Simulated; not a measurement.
Ca3+, 17 electrons, occupied as [Ne] 3p5 4s2 (not the ground configuration).

Method: Dirac Kohn-Sham, BP86, spin-unpolarised, spherical densities, point nucleus; open shells fill j = l - 1/2 first; computed with a radial shooting solver on a logarithmic mesh with Libxc functionals.

Energy parts (hartree):
part                       energy
total                  -673.63782
kinetic                 679.02518
electron-nucleus      -1569.43836
Hartree                 251.20207
exchange-correlation    -34.42670

Orbitals (lengths in bohr, moments of r in powers of bohr):
| orbital | occ. | eigenvalue (hartree) | <1/r> |
|---|---|---|---|
| 1s1/2 | 2 | -147.4500 | 19.75 |
| 2s1/2 | 2 | -17.39438 | 4.065 |
| 2p1/2 | 2 | -14.56911 | 3.990 |
| 2p3/2 | 4 | -14.43267 | 3.948 |
| 3p1/2 | 2 | -2.75590 | 1.210 |
| 3p3/2 | 3 | -2.73777 | 1.202 |
| 4s1/2 | 2 | -1.09340 | 0.5225 |

The highest occupied level is 4s1/2 at -29.753 eV. The density falls to 0.001 e/bohr^3 at r = 4.03 bohr.

The run behind this took 0.07 s of wall time on one thread (processor not recorded).
